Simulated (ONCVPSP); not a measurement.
**Building the ONCV potential for tin (Sn) (PBE, scalar-relativistic).**

```
Element                 : tin
Generator               : ONCVPSP 4.0.1
Type                    : optimised norm-conserving Vanderbilt (ONCV)
Functional              : PBE
Relativity              : scalar-relativistic
Frozen core             : [Kr] 4d10
Valence charge          : 4
Reference configuration : 5s1.75 5p2.25
Partial waves           : 5s: rc 1.70 bohr, ncon 4, nbas 7, qcut 4.7 1/bohr, 2 projectors, debl 1.7 Ha; 5p: rc 2.70 bohr, ncon 4, nbas 7, qcut 3.2 1/bohr, 2 projectors, debl 1.5 Ha; d scattering state at 0.19 Ha: rc 2.05 bohr, ncon 4, nbas 8, qcut 4.6 1/bohr, 3 projectors, debl 2.8 Ha
Local potential         : polynomial inside 1.70 bohr (lpopt 5, dvloc0 -1 Ha)
Core correction         : Teter function, fcfact 5.75, rcfact 1.65
```

All-electron outer shells of the reference configuration (PBE, scalar-relativistic, ld1.x):

```tsv
shell	level (eV)	outermost node (bohr)	outermost maximum (bohr)
4p	-90.10	0.41	0.79
4d	-26.22	0.39	0.88
5s	-10.77	0.98	2.01
5p	-3.86	1.09	2.55
```

Does this generation succeed?

No. ONCVPSP 4.0.1 stopped with "ERROR pspot: first pseudo wave function has node, program will stop": the optimised pseudo-wave of the first projector has a node, so the radial equation cannot be inverted for a potential. It happened in the s channel.

Time and hardware: the ONCVPSP run behind this lasted 0.31 s of wall time on one thread (processor not recorded).
